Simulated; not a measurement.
Series: Si29H36, surface. All species are isolated molecules in the gas phase. Each species was relaxed from one start; no search for lower structures was made at this level.

Calculation: B3LYP-D3(BJ)/def2-SVP // PBE-D3(BJ)/def2-SVP. B3LYP has the VWN-RPA correlation part, as in Gaussian.

```tsv
species	LUMO (eV)	dipole moment (D)
unchanged dot (Si29H36 nanodot)	-1.78	0.00
one SiH2 replaced by Si=O (Si29H34O (one Si=O double bond))	___	5.26
one SiH2 replaced by Si=S (Si29H34S (one Si=S double bond))	-2.60	___
one H removed (Si29H35 (one dangling bond))	–	0.05
one H replaced by F (Si29H35-F)	___	1.48
one H replaced by Cl (Si29H35-Cl)	-1.89	1.45
one H replaced by OH (Si29H35-OH)	-1.83	–
one H replaced by NH2 (Si29H35-NH2)	-1.74	–
```

**Question.** Fill in the missing entries.

**Answer.** 
- one SiH2 replaced by Si=O (Si29H34O (one Si=O double bond)), LUMO (eV): -2.34
- one SiH2 replaced by Si=S (Si29H34S (one Si=S double bond)), dipole moment (D): 4.58
- one H replaced by F (Si29H35-F), LUMO (eV): -1.94
